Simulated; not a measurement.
Reactions of `[F][Mo]([F])(=[S])([Cl])[Cl]`.

Program: an electronic-structure code. Geometries: PBE0-D4/def2-TZVP. ΔE: electronic, gas phase. CCSD(T)/CBS adds triple-zeta CCSD(T) − MP2 to the extrapolated MP2 energy (def2 sets, frozen cores). Functionals use def2-TZVPP. def2 core potentials past Kr. For Br, Ga, Mo outer-core shells are correlated without core-valence functions, which leaves a few kJ/mol of doubt a bond. Scalar relativity is left out up to krypton. Each species was taken in one conformer, which may not be the lowest.

```tsv
reaction	CCSD(T)/CBS(def2) (kJ/mol)
`[F][Mo]([F])(=[S])([Cl])[Cl]` + `O[Si]1(Br)CC1` → `[OH][Mo]([F])(=[S])([Cl])[Cl]` + `F[Si]1(Br)CC1`	-15
`[F][Mo]([F])(=[S])([Cl])[Cl]` + `CCOC` → `C[O][Mo]([F])(=[S])([Cl])[Cl]` + `CCF`	-6
`[F][Mo]([F])(=[S])([Cl])[Cl]` + `CO[SiH](O)O` → `[OH][Mo]([F])(=[S])([Cl])[Cl]` + `CO[SiH](O)F`	?
`[F][Mo]([F])(=[S])([Cl])[Cl]` + `[OH][GaH][OH]` → `[OH][Mo]([F])([F])(=[S])[Cl]` + `[OH][GaH][Cl]`	?
`[F][Mo]([F])(=[S])([Cl])[Cl]` + `COCSC` → `C[O][Mo]([F])(=[S])([Cl])[Cl]` + `CSCF`	4
`[F][Mo]([F])(=[S])([Cl])[Cl]` + `C[Si](C)(F)C#N` → `[F][Mo]([F])([F])(=[S])[Cl]` + `C[Si](C)(Cl)C#N`	41
```

Problem. Fill in the missing values. (An estimate is asked.)

Solution. The calculation gave: `[F][Mo]([F])(=[S])([Cl])[Cl]` + `CO[SiH](O)O` → `[OH][Mo]([F])(=[S])([Cl])[Cl]` + `CO[SiH](O)F`: -25.4 kJ/mol; `[F][Mo]([F])(=[S])([Cl])[Cl]` + `[OH][GaH][OH]` → `[OH][Mo]([F])([F])(=[S])[Cl]` + `[OH][GaH][Cl]`: -42.7 kJ/mol.

Largest T1 diagnostic: 0.024, for `[OH][Mo]([F])([F])(=[S])[Cl]`.

Wall-clock times of runs on species here (5 to 13 atoms): PBE0-D4/def2-TZVPP single point (17 runs), 1.1 to 8 s each on 2 to 8 threads, plus one NVIDIA H100 GPU for one of the runs; CCSD(T)/def2-TZVPP single point (17 runs), 9.5 s to 8.1 min each on 2 to 8 threads, plus one NVIDIA H100 GPU for one of the runs. They ran on various AMD EPYC, Arm Neoverse and Intel Xeon processors (where recorded). Some hosts and some GPUs were shared, so the times are rough. The program was a development build.
